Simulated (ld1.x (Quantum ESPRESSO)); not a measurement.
**Pseudopotential generation for cerium: PAW, LDA (PZ), non-relativistic.**

cerium (Ce), PAW, made with ld1.x (Quantum ESPRESSO) 7.5 (LDA (PZ), non-relativistic). Core [Kr] 4d10, reference 4f1 5s2 5p6 5d1 6s1.5 6p0 (charge +0.5). Waves: 5s (bound): rcut 2.35, rcutus 3.30 bohr; 6s (bound): rcut 2.35, rcutus 3.30 bohr; 5p (bound): rcut 2.30, rcutus 2.65 bohr; 6p (bound, empty): rcut 2.30, rcutus 2.65 bohr; 5d (bound): rcut 1.85, rcutus 2.25 bohr; 5d channel at 0.25 Ry: rcut 1.85, rcutus 2.25 bohr; 4f (bound): rcut 1.90, rcutus 2.00 bohr; 4f channel at -0.3 Ry: rcut 1.90, rcutus 2.00 bohr. Local part: all-electron potential smoothed inside 2.15 bohr (lloc = -1). Core correction: Bessel-smoothed model core, default radius (core density twice the valence density). Augmentation charge: BESSEL, radius 1.70 bohr.

Results:

* Cutoffs needed: 30 Ry and 35 Ry (the cutoffs (Ry, on a coarse ladder) from which the occupation-weighted sum of valence levels, in a spherical-Bessel basis at the reference potential, stays within 10 and 1 mRy of its value at 400 Ry)
* Ghost test: no extra level below or beside the all-electron valence levels (s, p, d, f tested) (spherical-Bessel basis up to 400 Ry, 20 bohr box)
* Configuration tests: test run stopped at test 4 of 9 (negative rho)
* Lowest eigenvalue of the overlap operator: 0.00 (s channel)

Generation and tests took about 3.7 s on one core of a shared server CPU.
